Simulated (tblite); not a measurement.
Parent: `[CH3:1][O:2][Si@@H:3]1[CH2:4][CH:5]=[C:6]1[F:7]` with C1–O2–Si3–C4 173°, C4H7FOSi.

Computed geometry: GFN2-xTB, gas phase. One conformer each, not checked by frequencies here.

| coordinate of the parent | value |
| --- | --- |
| C1–O2 | 1.400 Å |
| O2–Si3 | 1.613 Å |
| Si3–C4 | 1.916 Å |
| C4–C5 | 1.507 Å |
| C5=C6 | 1.332 Å |
| C6–F7 | 1.354 Å |
| Si3–C6 | 1.901 Å |
| C1–O2–Si3 | 130.4° |
| O2–Si3–C4 | 110.7° |
| O2–Si3–C6 | 120.7° |
| C4–Si3–C6 | 71.8° |
| Si3–C4–C5 | 89.0° |
| C4–C5–C6 | 103.9° |
| C5–C6–F7 | 126.4° |
| Si3–C6–C5 | 95.2° |
| Si3–C6–F7 | 138.3° |

Task: How does the shared frame change in `[CH3:1][CH2:2][C:3]1=[C:4]([F:5])[Si@H:6]([O:7][CH3:8])[CH2:9]1` with C1–C2–C3–C4 107°, C4–Si6–O7–C8 93°, C6H11FOSi? Atoms pair as C1 = C8, O2 = O7, Si3 = Si6, C4 = C9, C5 = C3, C6 = C4, F7 = F5 (parent first).

Result: 
```csv
parent,relative,value in the relative,change
C1–O2,C8–O7,1.399 Å,-0.001
O2–Si3,O7–Si6,1.615 Å,+0.002
Si3–C4,Si6–C9,1.913 Å,-0.003
C4–C5,C9–C3,1.514 Å,+0.007
C5=C6,C3=C4,1.338 Å,+0.006
C6–F7,C4–F5,1.360 Å,+0.006
Si3–C6,Si6–C4,1.893 Å,-0.008
C1–O2–Si3,C8–O7–Si6,129.7°,-0.7
O2–Si3–C4,O7–Si6–C9,110.7°,0.0
O2–Si3–C6,O7–Si6–C4,121.0°,+0.3
C4–Si3–C6,C9–Si6–C4,71.9°,+0.1
Si3–C4–C5,Si6–C9–C3,89.2°,+0.2
C4–C5–C6,C9–C3–C4,103.1°,-0.8
C5–C6–F7,C3–C4–F5,126.0°,-0.4
Si3–C6–C5,Si6–C4–C3,95.7°,+0.5
Si3–C6–F7,Si6–C4–F5,138.3°,0.0
```

Of the parent's bonds, C4–C5 and Si3–C6 change most and about equally (-0.008 to +0.007 Å). Bonds of the relative outside the shared frame: C1–C2 1.531, C2–C3 1.488 Å. Point group C1 → C1.

Task: How does the shared frame change in `[CH3:1][O:2][CH2:3][C:4]1=[C:5]([F:6])[Si@H:7]([O:8][CH3:9])[CH2:10]1` with C1–O2–C3–C4 -177°, O2–C3–C4–C5 -140°, C5–Si7–O8–C9 92°, C6H11FO2Si? Atoms pair as C1 = C9, O2 = O8, Si3 = Si7, C4 = C10, C5 = C4, C6 = C5, F7 = F6 (parent first).

Result: 
| parent | relative | value in the relative | change |
| --- | --- | --- | --- |
| C1–O2 | C9–O8 | 1.400 Å | 0.000 |
| O2–Si3 | O8–Si7 | 1.614 Å | +0.001 |
| Si3–C4 | Si7–C10 | 1.913 Å | -0.003 |
| C4–C5 | C10–C4 | 1.511 Å | +0.004 |
| C5=C6 | C4=C5 | 1.336 Å | +0.004 |
| C6–F7 | C5–F6 | 1.358 Å | +0.004 |
| Si3–C6 | Si7–C5 | 1.897 Å | -0.004 |
| C1–O2–Si3 | C9–O8–Si7 | 130.5° | +0.1 |
| O2–Si3–C4 | O8–Si7–C10 | 110.3° | -0.4 |
| O2–Si3–C6 | O8–Si7–C5 | 120.0° | -0.7 |
| C4–Si3–C6 | C10–Si7–C5 | 72.1° | +0.3 |
| Si3–C4–C5 | Si7–C10–C4 | 89.0° | 0.0 |
| C4–C5–C6 | C10–C4–C5 | 103.7° | -0.2 |
| C5–C6–F7 | C4–C5–F6 | 125.9° | -0.5 |
| Si3–C6–C5 | Si7–C5–C4 | 95.2° | 0.0 |
| Si3–C6–F7 | Si7–C5–F6 | 138.9° | +0.6 |

Of the parent's bonds, Si3–C4, C4–C5, C5–C6, C6–F7 and Si3–C6 change most and about equally (-0.004 to +0.004 Å). Bonds of the relative outside the shared frame: C1–O2 1.401, O2–C3 1.412, C3–C4 1.489 Å. Point group C1 → C1.

Task: How does the shared frame change in `[CH3:1][O:2][Si@H:3]1[CH2:4][C:5]([CH:6]2[CH2:7][CH2:8]2)=[C:9]1[F:10]` with C1–O2–Si3–C4 -172°, C4–C5–C6–C7 34°, C7H11FOSi? Atoms pair as C1 = C1, O2 = O2, Si3 = Si3, C4 = C4, C5 = C5, C6 = C9, F7 = F10 (parent first).

Result: 
| parent | relative | value in the relative | change |
| --- | --- | --- | --- |
| C1–O2 | C1–O2 | 1.399 Å | -0.001 |
| O2–Si3 | O2–Si3 | 1.615 Å | +0.002 |
| Si3–C4 | Si3–C4 | 1.914 Å | -0.002 |
| C4–C5 | C4–C5 | 1.515 Å | +0.008 |
| C5=C6 | C5=C9 | 1.342 Å | +0.010 |
| C6–F7 | C9–F10 | 1.361 Å | +0.007 |
| Si3–C6 | Si3–C9 | 1.888 Å | -0.013 |
| C1–O2–Si3 | C1–O2–Si3 | 129.3° | -1.1 |
| O2–Si3–C4 | O2–Si3–C4 | 110.8° | +0.1 |
| O2–Si3–C6 | O2–Si3–C9 | 120.7° | 0.0 |
| C4–Si3–C6 | C4–Si3–C9 | 72.1° | +0.3 |
| Si3–C4–C5 | Si3–C4–C5 | 89.2° | +0.2 |
| C4–C5–C6 | C4–C5–C9 | 102.9° | -1.0 |
| C5–C6–F7 | C5–C9–F10 | 125.8° | -0.6 |
| Si3–C6–C5 | Si3–C9–C5 | 95.7° | +0.5 |
| Si3–C6–F7 | Si3–C9–F10 | 138.4° | +0.1 |

Of the parent's bonds, Si3–C6 changes most (-0.013 Å). Bonds of the relative outside the shared frame: C5–C6 1.459, C6–C7 1.509, C7–C8 1.490, C6–C8 1.510 Å. Point group C1 → C1.

Task: How does the shared frame change in `[CH3:1][CH2:2][O:3][C:4]1=[C:5]([F:6])[Si@@H:7]([O:8][CH3:9])[CH2:10]1` with C1–C2–O3–C4 179°, C2–O3–C4–C5 1°, C5–Si7–O8–C9 -93°, C6H11FO2Si? Atoms pair as C1 = C9, O2 = O8, Si3 = Si7, C4 = C10, C5 = C4, C6 = C5, F7 = F6 (parent first).

Result: 
```
   parent    relative  value in the relative  change
    C1–O2       C9–O8                1.399 Å  -0.001
   O2–Si3      O8–Si7                1.614 Å  +0.001
   Si3–C4     Si7–C10                1.911 Å  -0.005
    C4–C5      C10–C4                1.508 Å  +0.001
    C5=C6       C4=C5                1.345 Å  +0.013
    C6–F7       C5–F6                1.371 Å  +0.017
   Si3–C6      Si7–C5                1.879 Å  -0.022
C1–O2–Si3   C9–O8–Si7                 129.6°    -0.8
O2–Si3–C4  O8–Si7–C10                 110.7°     0.0
O2–Si3–C6   O8–Si7–C5                 121.2°    +0.5
C4–Si3–C6  C10–Si7–C5                  72.7°    +0.9
Si3–C4–C5  Si7–C10–C4                  88.4°    -0.6
 C4–C5–C6   C10–C4–C5                 103.9°     0.0
 C5–C6–F7    C4–C5–F6                 127.2°    +0.8
Si3–C6–C5   Si7–C5–C4                  94.8°    -0.4
Si3–C6–F7   Si7–C5–F6                 137.8°    -0.5
```

Of the parent's bonds, Si3–C6 changes most (-0.022 Å). Bonds of the relative outside the shared frame: C1–C2 1.518, C2–O3 1.423, O3–C4 1.337 Å. Point group C1 → C1.

Task: How does the shared frame change in `[CH2:1]=[CH:2][CH2:3][C:4]1=[C:5]([F:6])[Si@@H:7]([O:8][CH3:9])[CH2:10]1` with C1–C2–C3–C4 117°, C2–C3–C4–C5 103°, C5–Si7–O8–C9 -93°, C7H11FOSi? Atoms pair as C1 = C9, O2 = O8, Si3 = Si7, C4 = C10, C5 = C4, C6 = C5, F7 = F6 (parent first).

Result: 
| parent | relative | value in the relative | change |
| --- | --- | --- | --- |
| C1–O2 | C9–O8 | 1.399 Å | -0.001 |
| O2–Si3 | O8–Si7 | 1.614 Å | +0.001 |
| Si3–C4 | Si7–C10 | 1.913 Å | -0.003 |
| C4–C5 | C10–C4 | 1.513 Å | +0.006 |
| C5=C6 | C4=C5 | 1.337 Å | +0.005 |
| C6–F7 | C5–F6 | 1.359 Å | +0.005 |
| Si3–C6 | Si7–C5 | 1.894 Å | -0.007 |
| C1–O2–Si3 | C9–O8–Si7 | 129.7° | -0.7 |
| O2–Si3–C4 | O8–Si7–C10 | 111.3° | +0.6 |
| O2–Si3–C6 | O8–Si7–C5 | 120.9° | +0.2 |
| C4–Si3–C6 | C10–Si7–C5 | 72.0° | +0.2 |
| Si3–C4–C5 | Si7–C10–C4 | 89.1° | +0.1 |
| C4–C5–C6 | C10–C4–C5 | 103.4° | -0.5 |
| C5–C6–F7 | C4–C5–F6 | 126.0° | -0.4 |
| Si3–C6–C5 | Si7–C5–C4 | 95.4° | +0.2 |
| Si3–C6–F7 | Si7–C5–F6 | 138.5° | +0.2 |

Of the parent's bonds, C4–C5 and Si3–C6 change most and about equally (-0.007 to +0.006 Å). Bonds of the relative outside the shared frame: C1=C2 1.319, C2–C3 1.501, C3–C4 1.491 Å. Point group C1 → C1.

Cost: 6 timed runs behind this (GFN2-xTB geometry optimisation; inputs of 14 to 21 atoms) took 0.64 to 2.9 s of wall time each (median 1.5 s), on one thread of Arm Neoverse N1 or Arm Neoverse V1. The hosts were shared with other jobs.
